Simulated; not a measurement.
Species: Bh14+. Configuration: [Rn] 5f7. Method: non-relativistic Kohn-Sham, TPSS, spin-polarised, spherical densities, point nucleus; open shells are filled with parallel spins first (spin-orbit coupling, left out, can overturn this in heavy ions); meta-GGA in the generalised Kohn-Sham scheme; relativity is left out, which matters for an element this heavy; computed with a radial shooting solver on a logarithmic mesh with Libxc functionals.

Radial electron density D(r) = 4 pi r^2 rho(r):

```
   r/bohr * D(r) (the largest magnitude, 206, reaches the edge; | marks zero)
 0.001463 |    *
  0.00169 |     *
 0.001936 |      *
 0.002236 |        *
 0.002582 |          *
 0.002958 |             *
 0.003417 |                *
 0.003946 |                   *
 0.004557 |                      *
 0.005221 |                          *
 0.006029 |                             *
 0.006963 |                                *
 0.008042 |                                   *
 0.009213 |                                    *
  0.01064 |                                    *
  0.01229 |                                    *
  0.01419 |                                   *
  0.01626 |                                  *
  0.01878 |                                  *
  0.02169 |                                    *
  0.02484 |                                       *
  0.02869 |                                           *
  0.03314 |                                                 *
  0.03827 |                                                     *
  0.04384 |                                                      *
  0.05063 |                                                    *
  0.05848 |                                                 *
  0.06753 |                                               *
  0.07737 |                                                *
  0.08936 |                                                   *
   0.1032 |                                                      *
   0.1182 |                                                     *
   0.1365 |                                               *
   0.1577 |                                         *
   0.1821 |                                      *
   0.2086 |                                        *
    0.241 |                                          *
   0.2783 |                                       *
   0.3214 |                             *
   0.3682 |                    *
   0.4252 |               *
   0.4911 |               *
   0.5672 |                *
   0.6498 |             *
   0.7504 |         *
   0.8667 |      *
   0.9929 |    *
    1.147 |   *
    1.324 |  *
    1.529 |*
    1.752 |*
    2.024 *
    2.337 *
    2.699 *
    3.092 *
```

D(r) has 5 maxima, at r = 0.0106, 0.0435, 0.107, 0.241, 0.541 bohr, and minima at 0.0178, 0.0697, 0.181, 0.450 bohr, inside which lie 1.89, 11.34, 31.37, 62.08 electrons.

Run time: the run behind this took 0.23 s of wall time on one thread (processor not recorded).
